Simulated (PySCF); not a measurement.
Cu(PH3)(vinyl), C2H6CuP (singlet state).
Cartesian coordinates in Å at the PBE0-D3(BJ)/def2-SVP level; atoms count from 1:
```xyz
10
C2H6CuP angstrom
Cu    -0.066   -0.357    0.209
P     -0.072   -0.338    2.428
H      1.123   -0.043    3.136
H     -0.435   -1.505    3.151
H     -0.921    0.575    3.107
C     -0.063   -0.332   -1.698
C      0.207    0.740   -2.461
H     -0.303   -1.246   -2.269
H      0.463    1.721   -2.038
H      0.192    0.708   -3.561
```

Lines to be assigned: C 1s: 288.42 (area 1), 288.87 (area 1) eV; P 1s: 2151.65 eV; P 2p3/2: 138.00 eV; Cu 2p3/2: 937.81 eV.

Theory: delta-SCF UKS SCAN, pcX-2 on the ionised atom (unc-x2c-TZVPall on a metal), pcseg-1 elsewhere, spin-free X2C in PySCF. Isolated species at its PBE0-D3(BJ)/def2-SVP geometry, gas phase. Metal 2p energies of this one-determinant scheme are less reliable than its 1s energies.

(1) Assign the C 1s lines to atoms.

Results:

(1) 288.42 eV: C6 (carbon bonded to C, Cu and H); 288.87 eV: C7 (carbon bonded to C and 2 H). Lowest listed C 1s: C6, bonded to C, H and Cu. Highest, 0.45 eV above it: C7, bonded to C and 2 H.

Bonded neighbours of each site: Cu1: C and P; P2: 3 H and Cu; C6: C, H and Cu; C7: C and 2 H.

**Question.** Give the binding energy of C 1s of C6 in hartree and in kJ/mol.

**Answer.** 288.42 eV = 10.5992 Eh = 27828 kJ/mol.

Spin contamination (⟨S²⟩ against 0.75 for a pure doublet) is marked for C 1s of C6 (0.86), which makes this value less certain. Spin–orbit coupling isn't in the SCF: each 2p doublet comes from a relaxed spin-free hole plus a matrix of the shell (mean-field spin–orbit coupling and the ground-state 2p splitting), with 2p3/2 averaged over its two sublevels. 2p1/2 minus 2p3/2 (ligand field included): Cu 20.65 eV, P 0.89 eV. Satellites of the metal's 2p lines aren't described.

Cost: the PySCF run behind this (10 atoms in its input) took 37 s of wall time on one thread of Arm Neoverse V1, with a peak memory of 0.54 GiB. The host was shared with other jobs, which can slow a run.
